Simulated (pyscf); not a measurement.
Double ring opening: cyclic C₄H₃ (SMILES [CH]1C2=CC12) [doublet] → •HC=CH–C≡CH

Gas phase, doublet surface, charge 0. Bonds broken: C2–C5, C2–C6. Bonds formed: none. Single points on ωB97X-D3(BJ)/def2-SVP structures (PySCF, gas phase). MP2 and CC: frozen core, UHF for open shells. ΔMP2 is the change of the MP2 total energy from the triple- to the quadruple-zeta basis.

Transition state (Å):

```xyz
7

C      0.9962     0.2354     0.1202
C     -0.0539    -0.5889    -0.2922
H      2.0685     0.3643     0.0306
H     -0.8285    -0.2474    -1.0052
C      0.0401     0.4340     1.1200
C     -1.1041     0.0662     1.4593
H     -2.0468    -0.2458     1.8746
```

One imaginary mode, 396i cm⁻¹; descent along it reached the two sides named.

| bond | change | reactant side (Å) | saddle | product side |
|---|---|---|---|---|
| C2–C5 | breaks | 1.822 | 1.746 | 2.433 |
| C2–C6 | breaks | 1.423 | 2.145 | 3.6 |

Electronic energies relative to the reactant's lowest minimum found (kJ/mol):

```
level                             barrier  reaction energy  reverse barrier
--------------------------------  -------  ---------------  ---------------
ωB97X-D3(BJ)/def2-TZVP              142.2            -88.1            230.3
PBE/def2-TZVP                       124.9            -83.2            208.1
r²SCAN/def2-TZVP                    139.0            -86.8            225.8
B3LYP-D3(BJ)/def2-TZVP              124.4           -111.8            236.2
PBE0-D3(BJ)/def2-TZVP               142.6            -80.6            223.2
M06-2X/def2-TZVP                    127.3           -104.5            231.8
ωB97M-D3(BJ)/def2-TZVP              130.9            -97.6            228.5
HF/def2-TZVP                        204.2           -123.6            327.8
MP2/def2-QZVPP                       79.3           -101.5            180.8
CCSD/def2-TZVPP                     149.2           -108.4            257.6
CCSD(T)/def2-TZVPP                  139.4           -104.3            243.6
CCSD(T)/def2-TZVPP + ΔMP2(QZVPP)    136.4           -102.7            239.1
```

With CCSD(T)/def2-TZVPP + ΔMP2(QZVPP) energies and thermal terms (ideal gas, 1 atm, RRHO with modes under 100 cm⁻¹ raised to 100, one conformer, R ln 2 for rigid chiral ones), in kJ/mol:

```
T (K)    ΔH‡    ΔG‡      ΔH      ΔG
-----  -----  -----  ------  ------
298    127.9  121.4  -101.5  -105.8
600    128.9  114.1   -99.8  -111.1
900    127.7  106.9   -99.7  -116.7
1200   125.7  100.3   -99.9  -122.4
```

cyclic C₄H₃ (SMILES [CH]1C2=CC12) [doublet] lies 150.1 kJ/mol over its isomer •HC=C=C=CH₂, and others may lie lower still (electronic energy, ωB97M-D3(BJ)). •HC=CH–C≡CH lies 52.5 kJ/mol over its isomer •HC=C=C=CH₂, and others may lie lower still (electronic energy, ωB97M-D3(BJ)). This is the saddle that the search found; another between the same sides may lie lower. The CCSD(T) − MP2 part came from the unnamed code, without density fitting, on the same reference. An open-shell T1 diagnostic exceeds 0.045. A UHF reference is spin-contaminated (<S²> up to 1.20), which harms MP2 most.
